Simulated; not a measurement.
`OBB(F)[SiH3]` + `CCO` → `CCOBO` + `FB[SiH3]`  (cleavage of the B–B bond)

Program: an electronic-structure code. Geometries: PBE0-D4/def2-TZVP. ΔE: electronic, gas phase. CCSD(T)/CBS is the MP2 limit (def2-TZVPP, def2-QZVPP) plus CCSD(T) − MP2 in def2-TZVPP, frozen cores. Functionals use def2-TZVPP. One conformer a species, not always the lowest.

```tsv
species	ωB97X-V energy (Eh)
`OBB(F)[SiH3]`	-517.31230
`CCO`	-155.05506
`CCOBO`	-255.84613
`FB[SiH3]`	-416.58695
```

Task: Work out ΔE.

Result: ΔE = (-255.84613) + (-416.58695) − (-517.31230) − (-155.05506) = -0.06572 Eh = -172.5 kJ/mol. CCSD(T)/CBS gives -174.2 kJ/mol.

Largest T1 diagnostic among the species: 0.015.

In def2-TZVPP, CCSD(T) changes the Hartree–Fock value by +12.3 kJ/mol (the triples alone add +0.6 kJ/mol) and MP2 changes it by +6.2 kJ/mol. From PBE to PBE0 (25 % exact exchange), in def2-TZVPP and without D4, ΔE moves by −5.0 kJ/mol.

Wall times of runs on species here: CCSD(T)/def2-TZVPP single point (4 runs), 14 s to 2.7 min each. They ran on 2 to 4 threads of Arm Neoverse V1 or Arm Neoverse V2 (where recorded). Some shared hosts; development build.
